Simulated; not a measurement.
AlN (SMILES [N]=[Al]), triplet (typed; the unrestricted solution is spin-contaminated), geometry from GFN2-xTB (such geometries of metal compounds can be far from the true shape). Base run: the program with MP2/6-31G**.

Here is a job for the program.
Input:
```yaml
crystal:
  periodic: [false, false, false]
  atoms:
    - {symbol: Al, position_ang: [-0.00000000, -0.00000000, -0.59733836]}
    - {symbol: N, position_ang: [0.00000000, 0.00000000, 1.10934267]}
basis:
  gaussian:
    orbitals: 6-31G__.json
magnetization: {spin_polarized: true, initial_magnetization: 2}
correlation: {method: mp2}
```
The basis file holds 6-31G** in the JSON format of the Basis Set Exchange.

Variants of this job, named by their change:

| change | ΔE vs base (eV) | SCF-reference <S^2> |
|---|---|---|
| base | 0.00 | 2.162 |
| charge = 0; multiplicity = 7 | 7.05 | 12.005 |
| charge = 1; multiplicity = 4 | 8.04 | 3.778 |
| charge = 1; multiplicity = 2 | 8.45 | 1.763 |
| charge = 0; multiplicity = 1 | 1.98 | 0.000 |
| charge = -1; multiplicity = 2 | -0.96 | 1.362 |
| charge = 0; multiplicity = 5 | 2.39 | 6.013 |
| charge = 2; multiplicity = 3 | 24.96 | 2.830 |

All states are at the same geometry, so the differences are vertical. Another spin state of an ion may lie lower. Anions depend strongly on diffuse functions, and one that lies above the neutral species isn't bound at this level. A row whose <S^2> is well above S(S+1) is a mixture of spin states.
